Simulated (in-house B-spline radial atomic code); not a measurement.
**Np II (Np+): [Rn] (5f5/2)4 (6d3/2)1 7s1**

Method: Dirac-Hartree-Fock, average of the jj configuration, Fermi nucleus of rms radius 5.74355 fm. Calculated with a B-spline radial code for spherical atoms.

Screening seen three ways: the hydrogenic charge with the same mean radius, Z_r = [3n² - l(l+1)]/(2<r>), the one with the same energy, Z_e = n√(-2ε), and Slater's rules. Values are occupation-weighted means over j. An effective charge above Z reflects the relativistic contraction of the inner shells.

```
shell  electrons   ε (eV)  <r> (bohr)     Z_r    Z_e  Slater
   1s          2  -119550     0.01344  111.61  93.74   92.70
   2s          2   -22615     0.05559  107.93  81.54   88.85
   2p          6   -19093     0.05189   96.35  74.92   88.85
   3s          2  -5819.8      0.1447   93.31  62.05   81.75
   3p          6  -4815.5      0.1483   84.29  56.44   81.75
   3d         10  -3797.9      0.1366   76.87  50.12   71.85
   4s          2  -1543.6      0.3143   76.36  42.61   65.25
   4p          6  -1205.8      0.3362   68.41  37.66   65.25
   4d         10  -821.98       0.351   59.83  31.09   53.85
   4f         14  -437.24      0.3472   51.84  22.68   42.45
   5s          2  -364.32      0.6578   57.01  25.87   35.35
   5p          6  -255.21      0.7339   49.73  21.65   35.35
   5d         10  -125.05      0.8659   39.84  15.16   21.85
   6s          2  -65.936       1.466   36.84  13.21   11.85
   6p          6  -36.675       1.779   29.80   9.85   11.85
   5f          4  -17.046       1.351   23.32   5.60   13.95
   6d          1  -11.623       2.801   18.21   5.55    3.00
   7s          1  -11.143       3.922   18.74   6.33    3.35
```

The least bound orbital is 7s1/2 at -11.14 eV, and it is also the most diffuse (<r> = 3.922 bohr).

For the 1s electron the small component carries 13.1 % of the norm, the zero-frequency Breit interaction raises the level by 530.7 eV, self-energy by 365.8 eV, and vacuum polarisation lowers it by 92.7 eV.

The density falls to 0.001 bohr⁻³ at 4.778 bohr; Σ<r²> = 79.448 bohr² gives, by the non-relativistic formula and without the paramagnetism of open shells, a Langevin diamagnetic susceptibility of -62.92×10⁻⁶ cm³/mol.

The calculation behind this needed 2.7 s on one thread (processor not recorded).
